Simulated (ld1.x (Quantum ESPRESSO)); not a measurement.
**How hard is this polonium (Po) TM semilocal potential?**

ld1.x (Quantum ESPRESSO) 7.5 input, shortened:

```
&input
   title='Po', zed=84., rel=1, dft='PZ', iswitch=3,
   config='[Xe] 4f14 5d10 6s2 6p4'
 /
 &inputp
   pseudotype=1, tm=.true., lloc=0,
   nlcc=.true., new_core_ps=.true., rcore=1.60
 /
2
6P  2  1   4.00   0.00  1.90  1.90  0.0
6S  1  0   2.00   0.00  2.05  2.05  0.0
 &test
   configts(1)='6s2 6p4'
 /
```

The pseudo-atom Hamiltonian at the reference potential is diagonalised in spherical Bessel functions j_l(qr) that vanish at 20 bohr, with q² up to the cutoff. All-electron valence levels (Ry): 6p -0.4275, 6s -1.2640.

Question: How do the lowest levels (Ry) of each channel move with the cutoff, and are there ghosts?

Answer:

| cutoff (Ry) | p #1 | p #2 | s #1 | s #2 | Σ f·Δε (mRy) |
| --- | --- | --- | --- | --- | --- |
| 8 | -0.4120 | 0.0274 | -1.2080 | -0.0461 | 174.2 |
| 12 | -0.4180 | 0.0271 | -1.2476 | -0.0503 | 70.9 |
| 18 | -0.4192 | 0.0270 | -1.2505 | -0.0506 | 60.4 |
| 25 | -0.4247 | 0.0267 | -1.2584 | -0.0511 | 22.6 |
| 35 | -0.4267 | 0.0266 | -1.2633 | -0.0516 | 4.5 |
| 45 | -0.4270 | 0.0266 | -1.2635 | -0.0516 | 3.1 |
| 55 | -0.4273 | 0.0266 | -1.2639 | -0.0516 | 0.9 |
| 70 | -0.4274 | 0.0266 | -1.2640 | -0.0517 | 0.4 |
| 400 | -0.4275 | 0.0266 | -1.2640 | -0.0517 | 0.0 |

Result: no extra level below or beside the all-electron valence levels (p, s tested); the semilocal form is local in each channel, so this says nothing of the separable form that plane-wave codes build from it; 10 mRy is reached at 30 Ry and 1 mRy at 55 Ry.

Time and hardware: the calculation behind this took 1.5 s on one thread (processor not recorded).
